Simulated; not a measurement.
Values are calculated unless marked as measured or tabulated.
Question: U I, configuration [Rn] 5f(up 1.875, down 1.125) 6d(up 0.5, down 0.5) 7s2 (fractional occupations, a model configuration). Code: a radial shooting solver on a logarithmic mesh with Libxc functionals. Model: scalar-relativistic Kohn-Sham, LDA (Slater exchange, Perdew-Wang correlation), spin-polarised, spherical densities, finite nucleus; Fermi nuclear charge, rms radius 5.8571 fm. Some entries of the table are withheld. Estimate them.

orbital   occ.  eigenvalue (eV)  <1/r> (bohr^-1)  r(max) (bohr)
1s down      1        -115834.1            122.4       0.008138
1s up        1        -115834.1            122.4       0.008138
2s up        1        -21662.59            28.87        0.04835
2s down      1        -21662.59            28.87        0.04835
2p up        3        -18019.54            24.15        0.04128
2p down      3        -18019.53            24.15        0.04128
3s up        1        -5469.622            10.65         0.1368
3s down      1        -5469.560            10.65         0.1368
3p up        3        -4457.704            9.316         0.1395
3p down      3        -4457.640            9.316         0.1395
3d up        5        -3574.746            8.646         0.1140
3d down      5        -3574.694            8.646         0.1140
4s up        1        -1392.855            4.648         0.3046
4s down      1        -1392.807            4.648         0.3046
4p up        3        -1062.006            4.091         0.3255
4p down      3        -1061.962            4.091         0.3255
4d up        5        -727.7368            3.696         0.3286
4d down      5        -727.6894            3.696         0.3286
4f up        7        -373.1710            3.353         0.2852
4f down      7        -373.1041            3.353         0.2852
5s up        1        -309.9725            2.099         0.6329
5s down      1        -309.7512            2.100         0.6328
5p up        3        -207.3375            1.810         0.7034
5p down      3        -207.0519            1.811         0.7033
5d up        5         -99.1984            1.498         0.7968
5d down      5         -98.8434            1.499         0.7964
6s up        1         -48.1787           0.8971          1.347
6s down      1         -47.7960           0.8961          1.347
6p up        3         -23.5295           0.7115            (1)
6p down      3         -23.2277           0.7096            (2)
7s up        1          -4.4181           0.3112            (3)
7s down      1          -4.3630           0.3093            (4)
5f up    1.875              (5)           0.9108          1.063
5f down  1.125              (6)           0.9067          1.063
6d up      0.5          -2.5329           0.4010          2.411
6d down    0.5          -2.4182           0.3959          2.430

Answer: 
(1) 6p up r(max) (bohr): 1.610
(2) 6p down r(max) (bohr): 1.612
(3) 7s up r(max) (bohr): 3.447
(4) 7s down r(max) (bohr): 3.463
(5) 5f up eigenvalue (eV): -3.6750
(6) 5f down eigenvalue (eV): -3.3157

Cost: the run behind this took 0.43 s on one thread (processor not recorded).
